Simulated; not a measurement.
Reaction (cleavage of the B–Si bond): `FB[SiH3]` + `C#C[SeH]` → `C#C[Se]BF` + SiH₄

Calculated with an electronic-structure code (gas phase, PBE0-D4/def2-TZVP geometries, no zero-point term in ΔE). CBS: MP2 limit from def2 TZ/QZ plus the TZ coupled-cluster correction, frozen cores. This one scheme is used for every species. DFT in def2-TZVPP. For Se outer-core shells are correlated without core-valence functions, which leaves a few kJ/mol of doubt a bond. Scalar relativity is left out up to krypton. One conformer a species, not always the lowest.

CCSD(T)/CBS gives -24.6 kcal/mol.

(1) Another level gave -24.1 kcal/mol. Which?
A. LC-ωPBE/def2-TZVPP
B. LDA (SPW92)/def2-TZVPP
C. SCS-MP2/def2-TZVPP
D. MP2/def2-TZVPP

Largest T1 diagnostic among the species: 0.014.

Answers

(1) B. LDA (SPW92) -24.1, SCS-MP2/def2-TZVPP -25.8, MP2/def2-TZVPP -27.0, LC-ωPBE -22.4 kcal/mol.

The D4 term adds −0.8 kcal/mol with B3LYP and −0.5 kcal/mol with PBE0; it sums over pairs of atoms, weighted by their polarisabilities, and B3LYP, whose exchange is more repulsive, gets the larger term. In def2-TZVPP, CCSD(T) changes the Hartree–Fock value by −1.1 kcal/mol (the triples alone add −0.6 kcal/mol) and MP2 changes it by −3.5 kcal/mol.

B3LYP here is the variant with VWN-RPA as its local correlation; programs differ in this.

CCSD(T)/CBS has its own doubt, a few kJ/mol and more with outer-core shells, so smaller differences from it don't rank the levels.

Wall-clock times of runs on species here (5 to 7 atoms): PBE0-D4/def2-TZVPP single point (4 runs), 0.45 to 3.9 s each; PBE0-D4/def2-TZVP vibrational analysis (4 runs), 9 s to 2.8 min each. They ran on 2 threads of AMD EPYC 7B13 or Intel Xeon Platinum 8259CL (where recorded). Some hosts were shared, so the times are rough. The program was a development build.
